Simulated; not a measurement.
Values are calculated unless marked as measured or tabulated.
Isoelectronic series with 14 electrons, each ion in its NIST ground configuration. Level of theory: scalar-relativistic Kohn-Sham, PBE, spin-polarised, spherical densities, point nucleus; open shells are filled with parallel spins first (spin-orbit coupling, left out, can overturn this in heavy ions) (a radial shooting solver on a logarithmic mesh with Libxc functionals). Total energies (hartree) and orbital eigenvalues (hartree) (* marks an orbital that is empty in some or all of the ions):

| ion | configuration | E (hartree) | 3p down* | 3p up | 3s down |
|---|---|---|---|---|---|
| Si | [Ne] 3s2 3p2 | -289.86612 | -0.10993 | -0.16981 | -0.35624 |
| Ti8+ | [Ne] 3s2 3p2 | -830.79052 | -6.45136 | -6.64494 | -7.39414 |
| Zn16+ | [Ne] 3s2 3p2 | -1665.18546 | -20.16784 | -20.48295 | -21.89310 |
| Sr24+ | [Ne] 3s2 3p2 | -2800.84467 | -41.18381 | -41.61977 | -43.89261 |
| Pd32+ | [Ne] 3s2 3p2 | -4249.19786 | -69.60742 | -70.16515 | -73.66353 |
| Xe40+ | [Ne] 3s2 3p2 | -6025.64858 | -105.6062 | -106.2874 | -111.6061 |
| Sm48+ | [Ne] 3s2 3p2 | -8150.4695 | -149.3971 | -150.2041 | -158.2672 |
| Yb56+ | [Ne] 3s2 3p2 | -10650.2144 | -201.2473 | -202.1830 | -214.3815 |
| Pt64+ | [Ne] 3s2 3p2 | -13559.9407 | -261.4771 | -262.5452 | -280.9394 |
| Rn72+ | [Ne] 3s2 3p2 | -16926.8435 | -330.4645 | -331.6696 | -359.2980 |
| Pu80+ | [Ne] 3s2 3p2 | -20816.5498 | -408.6514 | -409.9990 | -451.3749 |
| No88+ | [Ne] 3s2 3p2 | -25324.9342 | -496.5489 | -498.0461 | -560.0069 |
| Ds96+ | [Ne] 3s2 3p2 | -30602.9425 | -594.7415 | -596.3975 | -689.6996 |

Time and hardware: 13 timed runs behind this took 0.08 to 0.11 s of wall time each (median 0.09 s), on one thread (processor not recorded).
